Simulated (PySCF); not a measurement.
BeBrH3OSi, SMILES [SiH3][O][Be][Br]. Atoms are numbered in the order given.

```xyz
7

Be     0.0000     0.0000    -0.0580
Br     0.0000     0.0000     1.9014
O      0.0000     0.0000    -1.4649
Si     0.0000     0.0000    -3.1232
H     -1.2152     0.7016    -3.6250
H      0.0000    -1.4032    -3.6250
H      1.2152     0.7016    -3.6250
```
Charge 0, spin multiplicity 1.

Geometry: B3LYP-D3(BJ)/def2-SVP. Other conformers were not sampled.

The numbers are results of r2SCAN/def2-TZVPD (PySCF), not measurements.

Mulliken values depend strongly on the basis, most of all with diffuse functions as here. Atomic charges (e):

```tsv
atom	Mulliken	meta-Löwdin	IAO
Be1	-0.12	1.41	1.55
Br2	-0.24	-0.65	-0.71
O3	0.26	-1.18	-1.28
Si4	0.25	0.77	0.90
H5	-0.05	-0.12	-0.15
H6	-0.05	-0.12	-0.15
H7	-0.05	-0.12	-0.15
```
